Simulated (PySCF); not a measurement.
# Broadened absorption spectrum of C2H7GeP

C2H7GeP.
Bonds: C1–C2 (double), C2–Ge3, Ge3–P4. Hydrogens: H5, H6 on C1; H7 on C2; H8, H9 on Ge3; H10, H11 on P4.

Computed, not measured: PySCF 2.14.0, density-fitted response routines, TDDFT B3LYP/def2-SVPD, vertical, gas phase, core orbitals frozen in the response. The structure is a single PBE0-D3(BJ)/def2-SVP conformer in the gas phase; no vibrational or solvent corrections. The B3LYP/def2-SVPD calculation is non-relativistic and has no spin–orbit coupling, an omission that weighs most on germanium. Torsions of this conformer, `[CH2:1]=[CH:2][GeH2:3][PH2:4]`: C1–C2–Ge3–P4 -114°, H–P4–Ge3–C2 41°, H–P4–Ge3–C2 -53°.

Computed states:

```
state  E (eV)       f
   S1    5.65   0.178
   S2    6.17   0.024
   S3    6.38   0.016
   S4    6.53   0.163
   S5    6.67   0.028
   S6    6.89   0.141
   S7    6.98  0.0049
   S8    7.17  0.0042
   S9    7.22   0.050
  S10    7.32   0.019
```

Each state is given a Gaussian of 0.25 eV full width at half maximum, with ε(max) = 2.175×10⁸ f / Δν̃ (Δν̃ the width in cm⁻¹). The cross-section is σ = 3.8235×10⁻²¹ ε cm², given in Mb (10⁻¹⁸ cm²). The width is an assumption, not a result. The curve ends short of the highest state used, and states not computed would add to its high-energy end.

Q: Give the broadened spectrum and its maxima.

A: 
| E (eV) | σ (Mb) |
| --- | --- |
| 5.27 | 0.13 |
| 5.32 | 0.64 |
| 5.37 | 2.43 |
| 5.42 | 7.44 |
| 5.47 | 18.24 |
| 5.52 | 35.81 |
| 5.57 | 56.33 |
| 5.62 | 70.97 |
| 5.67 | 71.64 |
| 5.72 | 57.92 |
| 5.77 | 37.52 |
| 5.82 | 19.51 |
| 5.87 | 8.26 |
| 5.92 | 3.29 |
| 5.97 | 2.34 |
| 6.02 | 3.73 |
| 6.07 | 6.39 |
| 6.12 | 9.22 |
| 6.17 | 11.19 |
| 6.22 | 12.25 |
| 6.27 | 14.01 |
| 6.32 | 19.28 |
| 6.37 | 30.41 |
| 6.42 | 47.00 |
| 6.47 | 64.16 |
| 6.52 | 74.14 |
| 6.57 | 71.97 |
| 6.62 | 60.07 |
| 6.67 | 46.70 |
| 6.72 | 40.15 |

Maxima: 220 nm (5.65 eV), ε about 19000, made up of S1 (100%); 190 nm (6.54 eV), ε about 20000, made up of S4 (90%) (ε in L mol⁻¹ cm⁻¹; maxima over ε = 5, shares over 10%).

Q: On this curve, what absorbance would a 10⁻⁵ mol/L sample give at 193 nm over a 1 cm path?

A: 193 nm is 6.424 eV, where ε is about 13000 L mol⁻¹ cm⁻¹, so A = ε c l ≈ 0.13 (Beer–Lambert, with the gas-phase spectrum and the assumed width).

Q: Coming from long wavelengths, where does ε first pass 100 L mol⁻¹ cm⁻¹?

A: At about 234 nm (5.30 eV), 0.34 eV below S1.

Q: What would ε be at 6.54 eV, the highest of these maxima, with half the width (0.125 eV)?

A: About 34900 L mol⁻¹ cm⁻¹ against 19600, a factor of about 1.8; a lone state at its own centre would give exactly 2.

All these states lie below the vertical ionisation energy of 9.07 eV (ΔSCF).

Run time: the TDDFT B3LYP/def2-SVPD run behind this (11 atoms in its input) took 85 s of wall time on one thread (processor not recorded).
